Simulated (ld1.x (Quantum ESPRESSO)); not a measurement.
**Cutoff test, germanium (Ge), PAW**

```
Element                 : germanium
Generator               : ld1.x (Quantum ESPRESSO) 7.5
Type                    : PAW
Functional              : PBE
Relativity              : scalar-relativistic
Frozen core             : [Ar]
Valence charge          : 14
Reference configuration : 3d10 4s2 4p2
Partial waves           : 4s (bound): rcut 1.40, rcutus 1.95 bohr; 4s channel at 0.5 Ry: rcut 1.40, rcutus 1.95 bohr; 4p (bound): rcut 1.75, rcutus 2.00 bohr; 4p channel at 0.3 Ry: rcut 1.75, rcutus 2.00 bohr; 3d (bound): rcut 0.80, rcutus 1.05 bohr; 3d channel at -1.05 Ry: rcut 0.80, rcutus 1.05 bohr
Local potential         : all-electron potential smoothed inside 1.35 bohr (lloc = -1)
Core correction         : a·sin(br)/r model core, default radius (core density twice the valence density)
Augmentation charge     : PSQ, radius 0.80 bohr
```

The pseudo-atom Hamiltonian at the reference potential is diagonalised in spherical Bessel functions j_l(qr) that vanish at 20 bohr, with q² up to the cutoff. All-electron valence levels (Ry): 4s -0.8622, 4p -0.2863, 3d -2.1543.

Task: How do the lowest levels (Ry) of each channel move with the cutoff, and are there ghosts?

Result:

| cutoff (Ry) | s #1 | p #1 | d #1 | Σ f·Δε (mRy) |
| --- | --- | --- | --- | --- |
| 8 | -0.8617 | -0.2854 | 0.0518 | 22064.5 |
| 21 | -0.8622 | -0.2863 | 0.0405 | 21948.8 |
| 45 | -0.8622 | -0.2863 | -1.3692 | 7851.1 |
| 90 | -0.8622 | -0.2863 | -2.1509 | 34.1 |
| 160 | -0.8622 | -0.2863 | -2.1541 | 2.1 |
| 300 | -0.8622 | -0.2863 | -2.1543 | 0.2 |
| 400 | -0.8622 | -0.2863 | -2.1543 | 0.0 |

Result: no extra level below or beside the all-electron valence levels (s, p, d tested); 10 mRy is reached at 140 Ry and 1 mRy at 230 Ry.

Time and hardware: the run behind this needed 1.6 s on one thread (processor not recorded).
